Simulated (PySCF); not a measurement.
Several molecules and their computed UV-vis stick spectra, shuffled. Method used: PySCF 2.14.0, density-fitted response routines, TDDFT wB97X-D/def2-SVPD, vertical, gas phase, core orbitals frozen in the response. Geometries: GFN2-xTB; one conformer of each isolated species. Triplets are in the Tamm–Dancoff approximation.

A. `Cl[SiH]1[SiH2][SiH2][SiH2]1`
B. `CCCCP`
C. `[C-]#[NH+]`
D. `CSc1snnc1[SiH3]`

Lowest singlet levels (six at most, fewer where fewer were computed) with oscillator strengths:

1. 8.24 eV (f 0.155 summed over 2 states); 8.67 eV (f 0.000); 8.98 eV (f 0.000 summed over 2 states); 9.71 eV (f 0.029); 10.37 eV (f 0.156) [of 8 roots; the last level is left out, as the window may have cut its degenerate partner]; T1 5.95 eV
2. 4.29 eV (f 0.000); 5.08 eV (f 0.001); 5.12 eV (f 0.000); 6.15 eV (f 0.069); 6.33 eV (f 0.083); 6.41 eV (f 0.232); T1 3.99 eV
3. 6.63 eV (f 0.052); 7.27 eV (f 0.069); 7.46 eV (f 0.182); 8.21 eV (f 0.018); 8.43 eV (f 0.019); 8.76 eV (f 0.003); T1 5.72 eV
4. 4.13 eV (f 0.001); 4.75 eV (f 0.160); 5.18 eV (f 0.000); 5.59 eV (f 0.016); 5.62 eV (f 0.000); 6.06 eV (f 0.003); T1 3.36 eV

Question: Match each spectrum to its molecule.

Answer: 1 = C, 2 = A, 3 = B, 4 = D.
- A: S1 at 4.29 eV, HOMO→LUMO (97%); Löwdin shares by element: HOMO silicon 61% or more, chlorine 17% (atoms not listed hold the other 22%); LUMO silicon 74% (atoms not listed hold the other 26%); HOMO -9.25 and LUMO -0.32 eV; point group Cs, 2 of its 6 listed states under f = 0.0005.
- B: S1 at 6.63 eV, HOMO→LUMO (83%), HOMO→LUMO+1 (10%); Löwdin shares by element: HOMO phosphorus 62%, hydrogen 14% or more, carbon 11% or more; LUMO phosphorus 26%, carbon 25% or more, hydrogen 7% or more (atoms not listed hold the other 42%); HOMO -8.91 and LUMO 2.18 eV; point group Cs.
- C: S1 at 8.24 eV, HOMO→LUMO/LUMO+1 (98%); Löwdin shares by element: HOMO carbon 83%, nitrogen 16%; LUMO (one of a set within 0.03 eV) carbon 58%, nitrogen 36%, hydrogen 6%; HOMO -11.06 and LUMO 2.38 eV; point group C∞v, 3 of its 7 listed states under f = 0.0005.
- D: S1 at 4.13 eV, HOMO-1→LUMO (95%); Löwdin shares by element: HOMO sulfur 42% or more, carbon 27% or more, nitrogen 13% or more (atoms not listed hold the other 18%); LUMO nitrogen 32%, sulfur 24% or more, carbon 23% or more (atoms not listed hold the other 22%); HOMO -8.63 and LUMO 0.08 eV; point group Cs, 2 of its 6 listed states under f = 0.0005.

A slash joins orbitals within 0.01 eV of each other, whose weights are summed (≥ marks a lower bound).

Cost: 4 timed runs behind this (TDDFT wB97X-D/def2-SVPD; inputs of 3 to 16 atoms) took 1.1 s to 2.2 min of wall time each, on one thread of Arm Neoverse V1 or Intel Xeon 6975P-C (where recorded). Some hosts were shared, so the times are rough.
